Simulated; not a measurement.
H8N3Si3, charge -1, singlet, at a GFN2-xTB geometry (a state made from the parent by changing its charge) (a gas-phase anion, which may not be bound at this level). Base run: HF/pcseg-1.

Here is a job for the program.
Input:
```yaml
crystal:
  periodic: [false, false, false]
  atoms:
    - {symbol: N, position_ang: [0.97128942, 1.38993730, -0.17320413]}
    - {symbol: Si, position_ang: [1.75330031, -0.08677387, -0.17183149]}
    - {symbol: N, position_ang: [0.66248570, -1.48036245, -0.15613117]}
    - {symbol: Si, position_ang: [-0.99162389, -1.34963151, 0.24420475]}
    - {symbol: N, position_ang: [-1.68418900, 0.15527348, -0.17831757]}
    - {symbol: Si, position_ang: [-0.66363073, 1.57086144, 0.14513596]}
    - {symbol: H, position_ang: [2.68707511, -0.34638794, 0.97568392]}
    - {symbol: H, position_ang: [2.57572476, -0.34018384, -1.39231583]}
    - {symbol: H, position_ang: [1.10062366, -2.37593949, -0.02010163]}
    - {symbol: H, position_ang: [-1.72116822, -2.42527539, -0.48092993]}
    - {symbol: H, position_ang: [-1.25108403, -1.52069039, 1.69505650]}
    - {symbol: H, position_ang: [-2.05396142, 0.17396467, -1.11494531]}
    - {symbol: H, position_ang: [-1.28959927, 2.62358772, -0.70135263]}
    - {symbol: H, position_ang: [-1.06735281, 1.87460119, 1.54734565]}
basis:
  gaussian:
    orbitals: pcseg-1.json
hamiltonian:
  xc: hf
total_charge: -1
```
The basis file holds pcseg-1 in the JSON format of the Basis Set Exchange.

Each row names what was changed in the base input (with any setting that the change needs).

| change | ΔE vs base (kcal/mol) |
|---|---|
| base | 0.000 |
| lower_state_search = off | 0.000 |
| fitting.mean_field = def2-universal-JKFIT | 0.061 |
| lower_state_search = light | 0.000 |
| point_charge = charge:-1.0 position_ang:2.3256, 5.4744, 0.1016 | 65.5 |
| accuracy = high | -0.007 |
| point_charge = charge:1.0 position_ang:5.9672, 0.015, 0.9841 | -63.7 |
| fitting.mean_field = cc-pVTZ-JKFIT | 0.143 |
| lower_state_search = full | 0.000 |
| forces = on | 0.000 |
| nuclear_model = gaussian | 0.335 |

A gas-phase anion may not be bound at this level; its values then depend on the basis.
